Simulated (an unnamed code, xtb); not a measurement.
C2FSe: 3 structures ranked

3 gas-phase structures of C2FSe, found in a search over its isomers (lower ones may exist). Each was relaxed with GFN2-xTB:

A. `FC#C[Se]`, a doublet
B. `FC1=[C][Se]1`, a doublet
C. `[C]#C[Se]F`, a doublet

**Question.** Estimate their order in r2SCAN-D4/def2-SVP energy at these geometries, lowest first.

**Answer.** Calculated order at r2SCAN-D4/def2-SVP: A (0.0), B (22.7), C (50.4) kcal/mol.

Energies above the lowest of each column, in kcal/mol; the last columns are at B3LYP-D3(BJ)/def2-SVP geometries (a dash: not run or not comparable):

```tsv
structure	GFN2-xTB	HF/STO-3G	r2SCAN-D4/def2-SVP	B3LYP-D3(BJ)/def2-SVP	CCSD(T)/def2-SVP + ΔMP2/def2-TZVPP
A	0.0	–	0.0	not converged	–
B	32.5	0.0	22.7	0.0	0.0
C	49.5	22.0	50.4	22.3	21.5
```

CCSD(T)/def2-SVP + ΔMP2/def2-TZVPP puts B lowest of those it was run on; GFN2-xTB picks A, r2SCAN-D4/def2-SVP picks A. Frequencies (B3LYP-D3(BJ)/def2-SVP) were run for B, C alone. The ΔMP2 step shifts differences by up to 4.3 kcal/mol, which makes them less sure. Open shells are spin-unrestricted, some with notable spin contamination. ΔMP2 is the change of the MP2 energy from the smaller to the larger basis.

Programs: unnamed code, xtb 6.7.1.

Wall time of the runs with 4 atoms in the input: unnamed code (13 runs), 6.3 s to 2.8 min each. They ran on one thread of AMD EPYC (Zen 3). The times give a sense of scale. The hosts were shared with other jobs. The unnamed code was a development build.
